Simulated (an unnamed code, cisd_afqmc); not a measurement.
System: InH3S, charge 0, singlet. InH3S (SMILES [InH2][SH]).
B3LYP-D3(BJ)/def2-TZVP minimum from the unnamed code:
```xyz
5

In    -0.3162    -0.4676     0.1493
H      0.4762    -1.6072     1.1586
H     -1.9068    -0.4817    -0.4988
S      1.0510     1.4355    -0.4253
H      0.1066     2.0319    -1.1723
```

Total energies in def2-SVP, 12 correlated electrons, 14 frozen orbitals. UHF or UKS for unpaired electrons; spin-orbit terms are left out. Cores are frozen in correlated methods (noble-gas shells, and filled d and f shells in the p block). Past Kr the def2 sets carry scalar-relativistic core potentials. The Monte Carlo rows (phaseless AFQMC, CISD trial, step 0.005/hartree) carry one-sigma bars that omit the constraint's bias. Outlying blocks are dropped, and bars are widened where a walk drifts. Over all cases where full CI ran beside it in this data, AFQMC minus full CI had a median of +0.1 mEh and passed +0.4 mEh in a tenth of the cases. Spin-orbit terms, left out, reach several kcal/mol for Br and I, and more for heavier atoms.

The bar of a AFQMC/CISD walk is widened from 0.24 to 0.31 mEh, since its error had not levelled off in the blocking analysis, or few joins of blocks were possible.

```csv
method,program,energy (Eh),minus CCSDTQ (mEh)
HF,unnamed code,-588.36686,233.70
MP2,unnamed code,-588.56113,39.43
CCSD,unnamed code,-588.59369,6.87
CCSD(T),unnamed code,-588.59934,1.22
CCSDT(Q),unnamed code,-588.60056,0.00
CCSDTQ,unnamed code,-588.60056,0.00
AFQMC/CISD,cisd_afqmc,-588.6004 ± 0.0003,0.2 ± 0.3
```

Rough core times of the unnamed code's runs on a shared machine: CCSD(T) under 20 s, CCSDT(Q) 20 s, CCSDTQ 30 min.
